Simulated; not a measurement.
Calculated with an electronic-structure code (gas phase, PBE0-D4/def2-TZVP geometries, no zero-point term in ΔE). CBS: MP2 limit from def2 TZ/QZ plus the TZ coupled-cluster correction, frozen cores. This one scheme is used for every species. Functionals use def2-TZVPP. One conformer a species, not always the lowest.

Reaction (formal exchange of groups at the Si–N bond): `N[Si]1(F)C=N1` + ethane → `CC[Si]1(F)C=N1` + NH₃

CCSD(T)/CBS gives +14.4 kcal/mol.

Q: Another level gave +13.4 kcal/mol. Which?
A. LC-ωPBE/def2-TZVPP
B. PBE-D4/def2-TZVPP
C. BHLYP/def2-TZVPP
D. BLYP-D4/def2-TZVPP

A: D. BLYP-D4 13.4, LC-ωPBE 15.4, PBE-D4 11.9, BHLYP 17.7 kcal/mol.

Largest T1 diagnostic among the species: 0.012.

From PBE to PBE0 (25 % exact exchange), in def2-TZVPP and without D4, ΔE moves by +1.5 kcal/mol. Leaving LDA and LC-ωPBE aside and taking each functional with its dispersion term where it has one, the values, not all of them listed here, spread over 4.7 kcal/mol, from revPBE-D4 to BHLYP-D4.

CCSD(T)/CBS has its own doubt, a few kJ/mol and more with outer-core shells, so smaller differences from it don't rank the levels.

Wall times of runs on species here: PBE0-D4/def2-TZVP vibrational analysis (4 runs), 7.5 s to 2.7 min each. They ran on 2 to 4 threads of various AMD EPYC, Arm Neoverse and Intel Xeon processors (where recorded). Some shared hosts; development build.
